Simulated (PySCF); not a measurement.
How do the members of this family differ from one of them?

PySCF, CAM-B3LYP/def2-SVPD, density fitting, gas phase; each molecule at its own PBE0-D3(BJ)/def2-SVP geometry, one conformer. Singlet excitations by full TDDFT with frozen cores, triplets by Tamm–Dancoff TDDFT and ionisation energies by ΔSCF, from the lowest of the holes tried. 

Torsions of the conformers computed, which needn't be the lowest (atom-mapped SMILES):
- `[BH2:1][CH2:2][BH:3][C:4]#[CH:5]`: B1–C2–B3–C4 -107°
- `[BH2:1][CH2:2][BH:3][Br:4]`: B1–C2–B3–Br4 -112°
- `[BH2:1][CH2:2][BH:3][c:4]1[cH:5][cH:6][cH:7][cH:8][cH:9]1`: B1–C2–B3–C4 -91°, C2–B3–C4–C5 4°
- `[BH2:1][CH2:2][BH:3][CH2:4][CH2:5][CH3:6]`: B1–C2–B3–C4 93°, C2–B3–C4–C5 6°, B3–C4–C5–C6 -177°
- `[BH2:1][CH2:2][BH:3][NH:4][SiH3:5]`: B1–C2–B3–N4 -81°, C2–B3–N4–Si5 179°
- `[BH2:1][CH2:2][BH:3][CH2:4][C:5]([F:6])([F:7])[F:8]`: B1–C2–B3–C4 -116°, C2–B3–C4–C5 167°, B3–C4–C5–F6 -60°

The conformers of `BCBN1CCCC1` aren't listed.

Reference: `BCBC#C`, with HOMO energy -9.35 eV, LUMO energy -1.20 eV, lowest singlet excitation 4.18 eV, lowest triplet excitation 3.85 eV, mean polarisability 64.6 au and vertical ionisation energy 10.30 eV.

Changes against it:

```
    molecule  Δ HOMO energy (eV)  Δ LUMO energy (eV)  Δ lowest singlet excitation (eV)  Δ lowest triplet excitation (eV)  Δ mean polarisability (au)  Δ vertical ionisation energy (eV)
      BCBCCC               -0.58               +0.44                             +1.23                             +0.97                       +13.6                              +0.40
  BCBN[SiH3]               -0.31               +0.80                             +1.51                             +1.16                       +12.4                              +0.08
BCBCC(F)(F)F               -1.35               +0.20                             +1.45                             +1.15                        +2.4                              +1.36
  BCBN1CCCC1               +0.88               +1.04                             +1.16                             +0.56                       +29.9                              -1.28
```

Rows whose labels were lost:

```csv
row,Δ HOMO energy (eV),Δ LUMO energy (eV),Δ lowest singlet excitation (eV),Δ lowest triplet excitation (eV),Δ mean polarisability (au),Δ vertical ionisation energy (eV)
P,+0.61,+0.04,+0.58,-0.22,+46.1,-0.92
Q,-0.10,+0.21,+0.76,+0.78,-1.6,+0.24
```

Q: Which row belongs to which of `BCBBr` and `BCBc1ccccc1`?

A: P = `BCBc1ccccc1` and Q = `BCBBr`. P and Q are told apart most clearly by the mean polarisability (+46.1 against -1.6 au).

Q: Which row has the smallest HOMO–LUMO gap and which the largest, and does the HOMO or the LUMO shift more there?

A: Smallest, counted from the reference: P, -0.57 eV (HOMO +0.61, LUMO +0.04), the larger shift being that of the HOMO. Largest: `BCBCC(F)(F)F`, +1.55 eV (HOMO -1.35, LUMO +0.20), the larger shift being that of the HOMO.

Cost: 7 timed runs behind this (TDDFT CAM-B3LYP/def2-SVPD; inputs of 9 to 21 atoms) took 64 s to 12 min of wall time each (median 5.3 min), on one thread of Arm Neoverse N1 or Arm Neoverse V2 (where recorded). Some hosts were shared with other jobs, which can slow a run.
